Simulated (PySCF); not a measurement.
H2O4P, charge -1, quintet, geometry from GFN2-xTB of the parent state (a state made from the parent by changing its charge; the spin is typed, not shown lowest) (in this run its highest filled SCF level lies above zero, so its values depend strongly on the basis, on diffuse functions most of all); PBE0/def2-SV(P) in PySCF.

Here is a job for PySCF.
```python
from pyscf import gto, scf, dft

mol = gto.Mole()
mol.atom = '''
    O    -0.73258577   -0.86330336   -1.09622209
    P    -0.17192391   -0.04474574    0.00845630
    O    -0.95567887    0.42390753    1.17926153
    O     0.57216228    1.30036219   -0.64777800
    O     1.18919144   -0.84194384    0.56114357
    H     0.58656079    1.86826353    0.11749772
    H     1.40758525   -1.34925754   -0.21558233
'''
mol.basis = 'def2-sv(p)'
mol.charge = -1
mol.spin = 4
mol.verbose = 5
mol.build()

mf = dft.UKS(mol)
mf.xc = 'pbe0'
mf.kernel()
mf.analyze()
```

What the program printed (banner, timings and long lists left out):

```
PySCF version 2.14.0

[INPUT] verbose = 5
[INPUT] max_memory = 4000
[INPUT] num. atoms = 7
[INPUT] num. electrons = 50
[INPUT] charge = -1
[INPUT] spin (= nelec alpha-beta = 2S) = 4
[INPUT] symmetry False subgroup None
[INPUT] Mole.unit = angstrom
[INPUT] Symbol           X                Y                Z      unit          X                Y                Z       unit  Magmom
[...]
[INPUT] ---------------- BASIS SET ----------------
[INPUT] l, kappa, [nprim/nctr], expnt,             c_1 c_2 ...
[INPUT] P
[...]
                                1203.681359       0.043007628959
                                273.44227031      0.19363986252
                                76.655541517      0.49651693399
                                23.516927435      0.44983262479
[...]
                                4.2770343323      -0.57649840368
                                1.6940256888      -0.54239583865
[...]
                                51.27415503       0.065409765745
                                15.921595892      0.24033730279
                                5.5069913481      0.46318321788
                                1.9537719426      0.37392563382
[...]
[INPUT] H
[...]
                                1.9622572         0.13796524
                                0.44453796        0.47831935
[...]
[INPUT] O
[...]
                                340.87010191      -0.03989003923
                                77.363135167      -0.17853911985
                                21.47964494       -0.46427684959
                                6.6589433124      -0.44309745172
[...]
                                3.863550544       0.23094120765
                                1.0480920883      0.51375311064
[...]
nuclear repulsion = 266.795789256003
number of shells = 36
number of NR pGTOs = 140
number of NR cGTOs = 78
basis = def2-sv(p)
ecp = {}

******** <class 'pyscf.dft.uks.UKS'> ********
method = UKS
initial guess = minao
damping factor = 0
level_shift factor = 0
DIIS = <class 'pyscf.scf.diis.CDIIS'>
diis_start_cycle = 1
diis_space = 8
diis_damp = 0
SCF conv_tol = 1e-09
SCF conv_tol_grad = None
SCF max_cycles = 50
direct_scf = True
direct_scf_tol = 1e-13
number electrons alpha = 27  beta = 23
XC library pyscf.dft.libxc version 7.1.2
    S. Lehtola, C. Steigemann, M. J. T. Oliveira, and M. A. L. Marques,  SoftwareX 7, 1–5 (2018)
XC functionals = pbe0
    C. Adamo and V. Barone,  J. Chem. Phys. 110, 6158 (1999)
    M. Ernzerhof and G. E. Scuseria,  J. Chem. Phys. 110, 5029 (1999)
radial grids:
    Treutler-Ahlrichs [JCP 102, 346 (1995); DOI:10.1063/1.469408] (M4) radial grids

becke partition: Becke, JCP 88, 2547 (1988); DOI:10.1063/1.454033
pruning grids: <function nwchem_prune>
grids dens level: 3
symmetrized grids: False
atomic radii adjust function: <function treutler_atomic_radii_adjust>
small_rho_cutoff = 0
Set gradient conv threshold to 3.16228e-05
atom O rad-grids = 75, ang-grids = [ 50  50  50  50  50  50  50  50  50  50  50  50  50  50  50  50  50  50
  50  50  50  50  50  86  86  86  86  86  86  86  86  86 266 266 266 266
 266 266 266 302 302 302 302 302 302 302 302 302 302 302 302 302 302 302
 302 302 302 302 302 266 266 266 266 266 266 266 266 266 266 266 266 266
 266 266 266]
atom P rad-grids = 80, ang-grids = [ 50  50  50  50  50  50  50  50  50  50  50  50  50  50  50  50  50  50
  50  50  50  50  50  86  86  86  86  86  86  86  86  86  86  86  86  86
 350 350 350 350 350 350 350 350 434 434 434 434 434 434 434 434 434 434
 434 434 434 434 434 434 434 434 350 350 350 350 350 350 350 350 350 350
 350 350 350 350 350 350 350 350]
atom H rad-grids = 50, ang-grids = [ 50  50  50  50  50  50  50  50  50  50  50  50  50  50  50  86  86  86
  86 266 266 266 266 266 302 302 302 302 302 302 302 302 302 302 302 302
 302 266 266 266 266 266 266 266 266 266 266 266 266 266]
tot_boxes 2366, boxes in each direction [11 12 11]
Padding 4 grids
tot grids = 95128
nelec by numeric integration = [24.47471955 24.47471955]
E1 = -1414.9091963571937  E2 = 504.59174770532417  Ecoul = 562.2145685895956  Exc = -57.62282088427147
init E= -643.521659395866
cond(S) = 330.42305866203486

  alpha mo_energy =
[-7.72048763e+01 -1.94377942e+01 -1.94377875e+01 -1.94348795e+01
 -1.94347854e+01 -6.66709124e+00 -4.80031431e+00 -4.79558914e+00
 -4.79365523e+00 -1.28343484e+00 -1.18300766e+00 -1.16690445e+00
 -1.15775266e+00 -6.90709035e-01 -6.34912102e-01 -5.88369269e-01
 -5.65721394e-01 -5.48580538e-01 -5.24583758e-01 -4.77538652e-01
 -4.65963349e-01 -4.57392435e-01 -4.46557214e-01 -4.37107325e-01
 -4.19149664e-01 -1.51258820e-02  3.98989051e-02  5.11112397e-02
  7.39582465e-02  1.09868934e-01  1.35793236e-01  2.88532358e-01
  4.96721809e-01  5.01725920e-01  5.24510251e-01  5.29764656e-01
  5.58331916e-01  6.10257875e-01  6.11320259e-01  7.52214584e-01
  7.53867026e-01  8.13696709e-01  8.19496779e-01  8.36568011e-01
  8.93748667e-01  9.17585141e-01  9.34089035e-01  9.58474006e-01
  9.83161450e-01  1.02795494e+00  1.09955415e+00  1.10399947e+00
  1.12232990e+00  1.14723355e+00  1.25333217e+00  1.32905295e+00
  1.39323533e+00  1.50382870e+00  2.40439051e+00  2.42257047e+00
  2.42841139e+00  2.43182797e+00  2.44713686e+00  2.46631323e+00
  2.46801497e+00  2.46814545e+00  2.47528830e+00  2.63581295e+00
  2.65509997e+00  2.71983439e+00  2.77065049e+00  2.82262769e+00
  2.83081083e+00  2.85594379e+00  2.92866272e+00  3.02125147e+00
  3.21447984e+00  3.24392576e+00]
  beta  mo_energy =
[-7.72048763e+01 -1.94377942e+01 -1.94377875e+01 -1.94348795e+01
 -1.94347854e+01 -6.66709124e+00 -4.80031431e+00 -4.79558914e+00
 -4.79365523e+00 -1.28343484e+00 -1.18300766e+00 -1.16690445e+00
 -1.15775266e+00 -6.90709035e-01 -6.34912102e-01 -5.88369269e-01
 -5.65721394e-01 -5.48580538e-01 -5.24583758e-01 -4.77538652e-01
 -4.65963349e-01 -4.57392435e-01 -4.46557214e-01 -4.37107325e-01
 -4.19149664e-01 -1.51258820e-02  3.98989051e-02  5.11112397e-02
  7.39582465e-02  1.09868934e-01  1.35793236e-01  2.88532358e-01
[...]
converged SCF energy = -642.238388161858  <S^2> = 6.02359  2S+1 = 5.0094271
Total Energy =                        -642.238388161858097
[...]
2 O 3s          -0.00036   0.14670   0.17326
2 O 2px         -0.00022  -0.00267  -0.00122
2 O 2py          0.00110   0.00073   0.00060
2 O 2pz         -0.00138   0.00239   0.00189
2 O 3px         -0.00459   0.05703   0.07794
2 O 3py          0.01421  -0.04214  -0.03725
2 O 3pz         -0.00956  -0.09838  -0.10082
2 O 3dxy         0.05238  -0.14108  -0.21084
2 O 3dyz        -0.00200   0.21299   0.27834
2 O 3dz^2       -0.02567   0.19914   0.31240
2 O 3dxz        -0.03255  -0.44208  -0.43599
2 O 3dx2-y2     -0.05044   0.16335   0.03993
3 O 1s          -0.00037   0.00009   0.00008
3 O 2s          -0.00208   0.00029   0.00022
3 O 3s           0.08690  -0.02922  -0.00967
3 O 2px         -0.00104  -0.00020  -0.00014
3 O 2py          0.00091   0.00107   0.00018
3 O 2pz          0.00094  -0.00101   0.00114
3 O 3px         -0.06481   0.01290  -0.00329
3 O 3py         -0.12638   0.06634  -0.00186
3 O 3pz         -0.00694   0.01265   0.00497
3 O 3dxy         0.38084  -0.11959  -0.00549
3 O 3dyz        -0.41810   0.22117  -0.01209
3 O 3dz^2       -0.23730   0.12332  -0.01910
3 O 3dxz        -0.18008   0.05109  -0.01156
3 O 3dx2-y2     -0.15637   0.08122   0.00677
4 O 1s           0.00037   0.00009  -0.00008
4 O 2s           0.00208   0.00029  -0.00022
4 O 3s          -0.08690  -0.02922   0.00967
4 O 2px          0.00055   0.00044   0.00014
4 O 2py          0.00132  -0.00101   0.00025
4 O 2pz          0.00087   0.00100   0.00113
4 O 3px          0.11715   0.04231   0.00423
4 O 3py         -0.07902  -0.05197   0.00009
4 O 3pz         -0.01589  -0.01537   0.00460
4 O 3dxy         0.34924   0.14359  -0.00843
4 O 3dyz         0.25033   0.15934   0.00658
4 O 3dz^2        0.27948   0.13896   0.02116
4 O 3dxz        -0.30387  -0.12852  -0.01262
4 O 3dx2-y2     -0.27917  -0.07607  -0.00035
5 H 1s           0.01623  -0.00649   0.00088
5 H 2s          -0.04509   0.02844   0.00487
6 H 1s          -0.01622  -0.00649  -0.00088
6 H 2s           0.04508   0.02844  -0.00487

To work with the spin densities directly, `use mulliken_meta_spin()` only printing them here.

 ** Mulliken spin pop alpha/beta on meta-lowdin orthogonal AOs **
 ** Mulliken Spin Density (per AO)  **
spin_pop of  0 O 1s       -0.00000
spin_pop of  0 O 2s        0.01476
spin_pop of  0 O 3s       -0.00054
spin_pop of  0 O 2px       0.34282
spin_pop of  0 O 2py       0.06035
spin_pop of  0 O 2pz       0.18643
spin_pop of  0 O 3px      -0.00051
spin_pop of  0 O 3py       0.00024
spin_pop of  0 O 3pz       0.00053
spin_pop of  0 O 3dxy      0.00014
spin_pop of  0 O 3dyz      0.00039
spin_pop of  0 O 3dz^2     0.00030
spin_pop of  0 O 3dxz     -0.00006
spin_pop of  0 O 3dx2-y2    0.00013
spin_pop of  1 P 1s        0.00002
spin_pop of  1 P 2s        0.00335
spin_pop of  1 P 3s        0.11264
spin_pop of  1 P 4s        0.03007
spin_pop of  1 P 2px      -0.00000
spin_pop of  1 P 2py       0.00000
spin_pop of  1 P 2pz      -0.00000
spin_pop of  1 P 3px      -0.07085
spin_pop of  1 P 3py       0.02869
spin_pop of  1 P 3pz      -0.00482
spin_pop of  1 P 4px       0.00102
spin_pop of  1 P 4py       0.00034
spin_pop of  1 P 4pz      -0.00049
spin_pop of  1 P 3dxy     -0.00294
spin_pop of  1 P 3dyz     -0.00221
spin_pop of  1 P 3dz^2    -0.00429
spin_pop of  1 P 3dxz      0.00285
spin_pop of  1 P 3dx2-y2   -0.00676
spin_pop of  2 O 1s       -0.00000
spin_pop of  2 O 2s        0.01476
spin_pop of  2 O 3s       -0.00054
spin_pop of  2 O 2px       0.23511
spin_pop of  2 O 2py       0.20553
spin_pop of  2 O 2pz       0.14903
spin_pop of  2 O 3px      -0.00041
spin_pop of  2 O 3py       0.00010
spin_pop of  2 O 3pz       0.00057
spin_pop of  2 O 3dxy      0.00008
spin_pop of  2 O 3dyz      0.00034
spin_pop of  2 O 3dz^2     0.00032
spin_pop of  2 O 3dxz     -0.00002
spin_pop of  2 O 3dx2-y2    0.00018
spin_pop of  3 O 1s       -0.00000
spin_pop of  3 O 2s        0.09862
spin_pop of  3 O 3s        0.00964
spin_pop of  3 O 2px       0.33692
spin_pop of  3 O 2py       0.12370
spin_pop of  3 O 2pz       0.13806
spin_pop of  3 O 3px      -0.00140
spin_pop of  3 O 3py       0.00059
spin_pop of  3 O 3pz       0.00576
spin_pop of  3 O 3dxy     -0.00016
spin_pop of  3 O 3dyz      0.00095
spin_pop of  3 O 3dz^2     0.00109
spin_pop of  3 O 3dxz      0.00014
spin_pop of  3 O 3dx2-y2    0.00003
spin_pop of  4 O 1s       -0.00000
spin_pop of  4 O 2s        0.09862
spin_pop of  4 O 3s        0.00964
spin_pop of  4 O 2px       0.10633
spin_pop of  4 O 2py       0.33753
spin_pop of  4 O 2pz       0.15482
spin_pop of  4 O 3px      -0.00067
spin_pop of  4 O 3py       0.00004
spin_pop of  4 O 3pz       0.00558
spin_pop of  4 O 3dxy     -0.00011
spin_pop of  4 O 3dyz      0.00098
spin_pop of  4 O 3dz^2     0.00107
spin_pop of  4 O 3dxz      0.00010
spin_pop of  4 O 3dx2-y2    0.00002
spin_pop of  5 H 1s        0.42171
spin_pop of  5 H 2s        0.21601
spin_pop of  6 H 1s        0.42171
spin_pop of  6 H 2s        0.21601
 ** Mulliken Spin Density (per atom)  **
spin density of  0 O =      0.60498
spin density of  1 P =      0.08663
spin density of  2 O =      0.60505
spin density of  3 O =      0.71395
spin density of  4 O =      0.71395
spin density of  5 H =      0.63772
spin density of  6 H =      0.63772
 ** Mulliken pop alpha/beta on meta-lowdin orthogonal AOs **
 ** Mulliken pop       alpha | beta **
In total            27.00000 | 23.00000
 ** Mulliken atomic charges   ( Nelec_alpha | Nelec_beta ) **
charge of  0O =     -0.54964  (     4.57731      3.97233 )
charge of  1P =      1.53583  (     6.77540      6.68877 )
charge of  2O =     -0.54956  (     4.57731      3.97226 )
charge of  3O =     -0.49376  (     4.60386      3.88990 )
charge of  4O =     -0.49377  (     4.60386      3.88991 )
charge of  5H =     -0.22455  (     0.93114      0.29341 )
charge of  6H =     -0.22454  (     0.93113      0.29341 )

WARN: System has nonzero charge -1; the dipole moment is origin-dependent.
Location of origin: [0. 0. 0.]

Dipole moment(X, Y, Z, Debye): -3.37292, -0.87753,  0.16622
```
